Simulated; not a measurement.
Reactions of `C[O][Al]([F])[O][SiH3]`.

Gas-phase electronic energies from the program, PBE0-D4/def2-TZVP geometries. CCSD(T)/CBS adds triple-zeta CCSD(T) − MP2 to the extrapolated MP2 energy (def2 sets, frozen cores). This one scheme is used for every species. DFT in def2-TZVPP. For As, Ga outer-core shells are correlated without core-valence functions, which leaves a few kJ/mol of doubt a bond. Scalar relativity is left out up to krypton. Each species was taken in one conformer, which may not be the lowest.

```tsv
reaction	ωB97X-V (kJ/mol)
`C[O][Al]([F])[O][SiH3]` + H₂O → `C[O][Al]([OH])[F]` + `O[SiH3]`	21
`C[O][Al]([F])[O][SiH3]` + `[OH][Al]([F])[SH]` → `C[O][Al]([F])[SH]` + `[OH][Al]([F])[O][SiH3]`	-3
`C[O][Al]([F])[O][SiH3]` + `O[SiH2]N[SiH3]` → `O[SiH]([SiH3])N[SiH3]` + `C[O][Al]([OH])[F]`	112
`C[O][Al]([F])[O][SiH3]` + `C=[CH][AlH][CH3]` → `C=[CH][AlH][CH2][SiH3]` + `C[O][Al]([OH])[F]`	95
`C[O][Al]([F])[O][SiH3]` + `O[Si]Cl` → `CO[Si]Cl` + `[OH][Al]([F])[O][SiH3]`	-9
`C[O][Al]([F])[O][SiH3]` + `CO[Si](O)(O)O` → `CO[Si](O)(O)O[SiH3]` + `C[O][Al]([OH])[F]`	-5
`C[O][Al]([F])[O][SiH3]` + `OC[AsH2]` → `OC([SiH3])[AsH2]` + `C[O][Al]([OH])[F]`	115
`C[O][Al]([F])[O][SiH3]` + `OC1=CS1` → `[SiH3]OC1=CS1` + `C[O][Al]([OH])[F]`	16
`C[O][Al]([F])[O][SiH3]` + `[OH][Ga]([Cl])[Cl]` → `[SiH3][O][Ga]([Cl])[Cl]` + `C[O][Al]([OH])[F]`	10
```

Q: Give the CCSD(T)/CBS values in the same order. (Estimate.)

A: The calculation gave: 25, -2, 115, 94, -11, -4, 113, 14, 9 kJ/mol.

Largest T1 diagnostic: 0.014, for `CO[Si]Cl`.

Wall-clock times of runs on species here (3 to 15 atoms): PBE0-D4/def2-TZVPP single point (21 runs), 0.2 to 6 s each on 2 to 4 threads, plus one NVIDIA H100 GPU for 3 of the runs; PBE0-D4/def2-TZVP vibrational analysis (13 runs), 0.8 s to 4 min each on 2 to 4 threads. They ran on various AMD EPYC, Arm Neoverse and Intel Xeon processors (where recorded). Some hosts and some GPUs were shared, so the times are rough. The program was a development build.
